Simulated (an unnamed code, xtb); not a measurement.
System: sum formula InO2H2, net charge 0, doublet state. SMILES: [OH][In][OH]

Atoms: In1, O2, H3, O4, H5. Bonds: In1-O2, In1-O4, O2-H3, O4-H5.

Optimised bond lengths (Å) and angles (degrees) at several levels: GFN1-xTB with xtb; B3LYP-D3(BJ)/def2-TZVP with the unnamed code; wB97X-V/def2-TZVP with the unnamed code.

```
coordinate  GFN1-xTB  B3LYP-D3(BJ)/def2-TZVP  wB97X-V/def2-TZVP
----------  --------  ----------------------  -----------------
In1-O2         2.158                       ?              1.995
In1-O4         2.156                       ?              2.004
O2-H3          0.966                       ?              0.964
O4-H5          0.960                       ?              0.962
O2-In1-O4       96.6                       ?              113.0
In1-O2-H3      100.2                       ?              110.8
```

Task: Fill in the missing entries.

Result: 
- In1-O2, B3LYP-D3(BJ)/def2-TZVP: 2.026
- In1-O4, B3LYP-D3(BJ)/def2-TZVP: 2.036
- O2-H3, B3LYP-D3(BJ)/def2-TZVP: 0.967
- O4-H5, B3LYP-D3(BJ)/def2-TZVP: 0.964
- O2-In1-O4, B3LYP-D3(BJ)/def2-TZVP: 113.2
- In1-O2-H3, B3LYP-D3(BJ)/def2-TZVP: 109.3
